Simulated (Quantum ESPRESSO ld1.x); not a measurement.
Task: Pa, 91 electrons, occupied as [Rn] 5f2 6d1 7s2. Method: non-relativistic Kohn-Sham, revPBE, spin-unpolarised, spherical densities, point nucleus; relativity is left out, which matters for an element this heavy; computed with ld1.x of Quantum ESPRESSO 7.5. Some entries of the table are withheld. Estimate them.

orbital  occ.  eigenvalue (eV)  r(max) (bohr)
1s          2         -98194.5          0.011
2s          2         -16984.6          0.060
2p          6         -16424.5          0.046
3s          2         -4259.50          0.162
3p          6         -3986.58          0.151
3d         10         -3477.11          0.118
4s          2         -1064.42            (1)
4p          6         -939.138          0.351
4d         10         -705.900          0.337
4f         14         -383.536          0.287
5s          2         -230.598          0.733
5p          6         -182.739            (2)
5d         10         -99.5886          0.813
6s          2         -34.8806           1.58
6p          6              (3)           1.72
5f          2          -8.4564           1.03
6d          1          -3.7186           2.32
7s          2          -3.3584           4.16

Result: 
(1) 4s r(max) (bohr): 0.354
(2) 5p r(max) (bohr): 0.757
(3) 6p eigenvalue (eV): -21.6634

Run time: the calculation behind this took 1.5 s of wall time on one thread (processor not recorded).
